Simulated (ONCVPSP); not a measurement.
What one change does to a pseudopotential (Fm, ONCV)

```
Element                 : fermium (Fm)
Generator               : ONCVPSP 4.0.1
Type                    : optimised norm-conserving Vanderbilt (ONCV)
Functional              : PBE
Relativity              : scalar-relativistic
Frozen core             : [Xe] 4f14 5d10
Valence charge          : 22
Reference configuration : 5f11.5 6s2 6p6 6d0.5 7s2
Partial waves           : 6s+7s: rc 2.25 bohr, ncon 4, nbas 8, qcut 4.7 1/bohr, 2 projectors; 6p: rc 1.65 bohr, ncon 4, nbas 8, qcut 5.1 1/bohr, 2 projectors, debl 2.7 Ha; 6d: rc 3.50 bohr, ncon 4, nbas 9, qcut 4.1 1/bohr, 2 projectors, debl 1.8 Ha; 5f: rc 1.35 bohr, ncon 3, nbas 8, qcut 14.3 1/bohr, 2 projectors, debl 0.6 Ha
Local potential         : polynomial inside 1.30 bohr (lpopt 5, dvloc0 3 Ha)
Core correction         : polynomial model core, fcfact 0.15
```

All-electron outer shells of the reference configuration (PBE, scalar-relativistic, ld1.x):

```csv
shell,level (eV),outermost node (bohr),outermost maximum (bohr)
5d,-139.41,0.37,0.68
6s,-62.31,0.66,1.14
6p,-26.67,0.76,1.39
5f,-7.43,0.37,0.82
7s,-4.54,1.49,3.10
6d,-1.10,0.91,2.27
```

Change: s: ncon 3, nbas 7.

Cutoffs: the cutoffs (Ha) at which the residual kinetic energy of the hardest occupied pseudo-wave falls to 1 and 0.1 mHa per electron; they do not see the model core or the augmentation charge, which bear on the density cutoff. Errors are all-electron minus pseudo energies relative to the spin-unpolarised reference configuration.

**Question.** What does the change do?

**Answer.** The potential gets neither clearly harder nor softer (70 Ha and 80 Ha → 70 Ha and 80 Ha); the f channel sets the loose cutoff, while the largest relative change is in s, which becomes softer; the errors of the 3 common tests hardly move; neither file shows a bound ghost.

```tsv
quantity	base	changed
cutoff, loose	70 Ha	70 Ha
cutoff, tight	80 Ha	80 Ha
loose cutoff by channel	s 7.7 Ha, p 39 Ha, d 5.3 Ha, f 70 Ha	s 6.4 Ha, p 39 Ha, d 5.3 Ha, f 70 Ha
bound ghosts	none	none
GHOST(+) flags under 300 eV	s at 21.3 eV, d at 60.3 eV, p at 187.7 eV	s at 17.5 eV, d at 60.3 eV, p at 187.7 eV
tests with a reliable result	3 of 4	3 of 4
error for 5f12 6s2 6p6 6d0 7s2, meV [ΔE -2.73 eV]	-34	-33
error for 5f12 6s2 6p6 6d0 7s1, meV [ΔE 4.00 eV]	-35	-34
error for 5f12 6s2 6p6 6d0 7s1 7p1, meV [ΔE 0.66 eV]	-31	-30
s: phases at 2.29 bohr within 0.05 rad from the reference energy up to (Ha; the scan ends near 5)	0.6	0.5
p: phases at 1.68 bohr within 0.05 rad from the reference energy up to (Ha; the scan ends near 5)	4.7	4.7
d: phases at 3.55 bohr within 0.05 rad from the reference energy up to (Ha; the scan ends near 5)	2.2	2.2
f: phases at 1.37 bohr within 0.05 rad from the reference energy up to (Ha; the scan ends near 5)	to the end of the scan	to the end of the scan
rms error of d²Exc/dni dnj with the model core, mHa	1.49	1.54
```

Run times: of two timed runs behind this, the shorter took 13 s of wall time and the longer 14 s, on one thread (processor not recorded).
